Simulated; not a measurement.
Reactions of `CNC(N)[SiH3]`.

Gas-phase electronic energies from the program, PBE0-D4/def2-TZVP geometries. CCSD(T)/CBS is the MP2 limit (def2-TZVPP, def2-QZVPP) plus CCSD(T) − MP2 in def2-TZVPP, frozen cores. This one scheme is used for every species. For Ga, Sc outer-core shells are correlated without core-valence functions, which leaves a few kJ/mol of doubt a bond. Scalar relativity is left out up to krypton. Each species was taken in one conformer, which may not be the lowest.

```json
{"reaction": "`CNC(N)[SiH3]` + H₂ → `NC[SiH3]` + CH₃NH₂", "MP2/CBS(def2) (kcal/mol)": "-15.8"}
{"reaction": "`CNC(N)[SiH3]` + `C[O][Sc]([OH])[Cl]` → `C[O][Sc]([Cl])[O][SiH3]` + `CNCN`", "MP2/CBS(def2) (kcal/mol)": "-32.5"}
{"reaction": "`CNC(N)[SiH3]` + `OB(O)O` → `OB(O)O[SiH3]` + `CNCN`", "MP2/CBS(def2) (kcal/mol)": "-27.0"}
{"reaction": "`CNC(N)[SiH3]` + `C1=CN1` → `[SiH3]C1=CN1` + `CNCN`", "MP2/CBS(def2) (kcal/mol)": "-13.7"}
{"reaction": "`CNC(N)[SiH3]` + `CO[SiH2]C` → `CO[SiH](C)[SiH3]` + `CNCN`", "MP2/CBS(def2) (kcal/mol)": "-3.0"}
{"reaction": "`CNC(N)[SiH3]` + `CC(N)N` → `CC(N)N[SiH3]` + `CNCN`", "MP2/CBS(def2) (kcal/mol)": "-16.8"}
{"reaction": "`CNC(N)[SiH3]` + `[OH][GaH][SH]` → `[SiH3][O][GaH][SH]` + `CNCN`", "MP2/CBS(def2) (kcal/mol)": "-30.4"}
```

Q: Give the CCSD(T)/CBS values in the same order. (Estimate.)

A: the program gave: -16.6, -32.4, -26.7, -13.0, -4.4, -16.1, -30.1 kcal/mol.

Largest T1 diagnostic: 0.015, for `C[O][Sc]([OH])[Cl]`.

Wall times of runs on species here (2 to 15 atoms): PBE0-D4/def2-TZVPP single point (17 runs), 0.05 to 13 s each on 2 to 4 threads, plus one NVIDIA H100 GPU for 2 of the runs; PBE0-D4/def2-TZVP vibrational analysis (13 runs), 0.15 s to 3.5 min each on 2 to 4 threads, plus one NVIDIA H100 GPU for 2 of the runs. They ran on various AMD EPYC, Arm Neoverse and Intel Xeon processors (where recorded). Some hosts and some GPUs were shared, and the program was a development build.
